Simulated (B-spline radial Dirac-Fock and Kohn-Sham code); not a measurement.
# Magnetic form factor of the 5d shell of Pa¹⁹⁺

System: protactinium as Pa¹⁹⁺, configuration [Xe] 4f14 5d4.

The run's input, task.json:

```json
{"items": [{
  "Z": 91,
  "q": 19,
  "cfg": [[1, 0, 2], [2, 0, 2], [2, 1, 6], [3, 0, 2], [3, 1, 6], [3, 2, 10], [4, 0, 2], [4, 1, 6], [4, 2, 10], [4, 3, 14], [5, 0, 2], [5, 1, 6], [5, 2, 4]],
  "A": 231,
  "rrms": 5.6995,
  "do": ["scatter"],
  "s": [0.0, 0.05, 0.1, 0.15, 0.2, 0.25, 0.3, 0.35, 0.4, 0.45, 0.5, 0.6, 0.7, 0.8, 0.9, 1.0, 1.1, 1.2, 1.4, 1.6, 1.8, 2.0, 2.5, 3.0, 3.5, 4.0, 5.0, 6.0],
  "pz": [0, 0.1, 0.2, 0.3, 0.4, 0.5, 0.6, 0.8, 1.0, 1.2, 1.4, 1.6, 1.8, 2.0, 2.5, 3.0, 4.0, 5.0, 7.0, 10.0, 15.0, 20.0, 30.0, 40.0, 60.0, 100.0],
  "hv_scatter": [2000, 5000, 10000, 17479.3, 20000, 100000, 200000, 1000000]
}]}
```

Launch: `python xray_run.py task.json out`

Method: Dirac-Fock orbitals of the configuration average with a finite nucleus. Computed with an atomic code on a B-spline grid. ⟨j_K⟩ is the integral of the 5d radial density with the spherical Bessel function j_K(4πsr), s = sin θ/λ.

```
s (Å⁻¹)     ⟨j0⟩     ⟨j2⟩    ⟨j4⟩
      0   1.0000   0.0000  0.0000
   0.05   0.9865   0.0054  0.0000
    0.1   0.9468   0.0211  0.0002
   0.15   0.8837   0.0455  0.0008
    0.2   0.8012   0.0764  0.0023
   0.25   0.7046   0.1109  0.0052
    0.3   0.5996   0.1459  0.0101
   0.35   0.4920   0.1786  0.0171
    0.4   0.3871   0.2063  0.0265
   0.45   0.2895   0.2271  0.0380
    0.5   0.2027   0.2399  0.0512
    0.6   0.0697   0.2401  0.0801
    0.7  -0.0068   0.2112  0.1072
    0.8  -0.0353   0.1640  0.1265
    0.9  -0.0313   0.1112  0.1344
      1  -0.0108   0.0632  0.1304
    1.1   0.0135   0.0263  0.1165
    1.2   0.0338   0.0025  0.0961
    1.4   0.0510  -0.0113  0.0508
    1.6   0.0426  -0.0002  0.0161
```

Radial moments of the shell: ⟨r²⟩ = 0.7383, ⟨r⁴⟩ = 0.7657, ⟨r⁶⟩ = 1.032 in powers of bohr.
